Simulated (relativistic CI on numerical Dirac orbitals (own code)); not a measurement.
**Inner-shell lines of Sm³⁶⁺**

Method of calculation: Dirac-Coulomb-Breit CI, separate exchange-only KLI orbitals for each configuration, QED by a radiative potential, valence Slater integrals scaled by 0.9 (own radial code, finite nucleus).

Configurations in the expansion (outside the closed core 1s2 2p6 3s2 3p6): 2s2.3d8, 2s.3d8.4p. Levels of other configurations are missing.

The table holds the strongest lines. The upper levels have an inner-shell vacancy. Auger decay, open to those above the ionisation limit, is not computed, and radiative decays to configurations outside the model are missing too. Absolute energies can be off by a few tenths of a per cent, and at this charge the scaling can make term splittings too narrow, so close lines can change order. LS names give the leading component, which can be well under half, for lower levels too. Brackets number the levels in order of energy.

```tsv
E (eV)	Upper	Lower	A (s⁻¹)	gA (s⁻¹)
7847.8	2s.3d8.4p 3G°_5 [11]	2s2.3d8 3F_4 [1]	3.99e+13	4.39e+14
7853.7	2s.3d8.4p 5F°_5 [29]	2s2.3d8 1G_4 [7]	2.34e+13	2.57e+14
7854.8	2s.3d8.4p 3G°_5 [31]	2s2.3d8 1G_4 [7]	1.87e+13	2.05e+14
7855.4	2s.3d8.4p 3G°_4 [22]	2s2.3d8 3F_3 [4]	3.30e+13	2.97e+14
7858.0	2s.3d8.4p 3D°_3 [14]	2s2.3d8 3F_4 [1]	3.11e+13	2.18e+14
7859.1	2s.3d8.4p 1F°_3 [37]	2s2.3d8 1G_4 [7]	3.75e+13	2.62e+14
7859.9	2s.3d8.4p 3G°_3 [55]	2s2.3d8 3F_2 [8]	3.57e+13	2.50e+14
7894.1	2s.3d8.4p 3D°_3 [33]	2s2.3d8 3F_4 [1]	5.05e+13	3.53e+14
7897.1	2s.3d8.4p 3P°_2 [46]	2s2.3d8 1D_2 [2]	4.74e+13	2.37e+14
7898.3	2s.3d8.4p 1F°_3 [75]	2s2.3d8 1G_4 [7]	4.87e+13	3.41e+14
7899.9	2s.3d8.4p 3F°_3 [63]	2s2.3d8 3F_3 [4]	4.67e+13	3.27e+14
7900.4	2s.3d8.4p 3F°_4 [78]	2s2.3d8 1G_4 [7]	2.72e+13	2.44e+14
7900.4	2s.3d8.4p 1H°_5 [79]	2s2.3d8 1G_4 [7]	6.28e+13	6.90e+14
7900.5	2s.3d8.4p 3F°_4 [64]	2s2.3d8 3F_3 [4]	3.03e+13	2.72e+14
7900.8	2s.3d8.4p 1F°_3 [50]	2s2.3d8 1D_2 [2]	4.10e+13	2.87e+14
7901.4	2s.3d8.4p 3G°_5 [41]	2s2.3d8 3F_4 [1]	4.23e+13	4.66e+14
7901.5	2s.3d8.4p 3D°_2 [65]	2s2.3d8 3F_3 [4]	4.59e+13	2.29e+14
7904.1	2s.3d8.4p 3F°_2 [94]	2s2.3d8 3F_2 [8]	5.04e+13	2.52e+14
7904.7	2s.3d8.4p 1G°_4 [87]	2s2.3d8 1G_4 [7]	4.28e+13	3.85e+14
7905.0	2s.3d8.4p 3F°_3 [96]	2s2.3d8 3F_2 [8]	3.49e+13	2.44e+14
```

Run time: the run behind this needed 0.15 s on one thread (processor not recorded).
